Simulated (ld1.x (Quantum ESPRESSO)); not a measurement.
# LDA (PZ) PAW dataset for bismuth, scalar-relativistic all-electron reference.

* Element: bismuth (Bi)
* Generator: ld1.x (Quantum ESPRESSO) 7.5
* Type: PAW
* Functional: LDA (PZ)
* Relativity: scalar-relativistic
* Frozen core: [Xe]
* Valence charge: 29
* Reference configuration: 4f14 5d10 6s2 6p1.5 (charge +1.5)
* Partial waves: 6s (bound): rcut 1.55, rcutus 1.65 bohr; 6s channel at -1.1 Ry: rcut 1.55, rcutus 1.65 bohr; 6p (bound): rcut 1.55, rcutus 1.90 bohr; 6p channel at -0.35 Ry: rcut 1.55, rcutus 1.90 bohr; 5d (bound): rcut 1.65, rcutus 1.85 bohr; 5d channel at 1.7 Ry: rcut 1.65, rcutus 1.85 bohr; 4f (bound): rcut 0.85, rcutus 0.95 bohr; 4f channel at -11.45 Ry: rcut 0.85, rcutus 0.95 bohr
* Local potential: all-electron potential smoothed inside 0.90 bohr (lloc = -2)
* Core correction: a·sin(br)/r model core inside 0.70 bohr
* Augmentation charge: PSQ, inside the norm-conserving radii

(1) Is a potential produced?

Results:

(1) No. ld1.x (Quantum ESPRESSO) 7.5 stopped with "compute_chi: chi too large beyond r_c": the function χ = (ε − T − V_loc)φ does not vanish beyond the cutoff radius.

Run time: the run behind this lasted 0.11 s of wall time on one thread (processor not recorded).
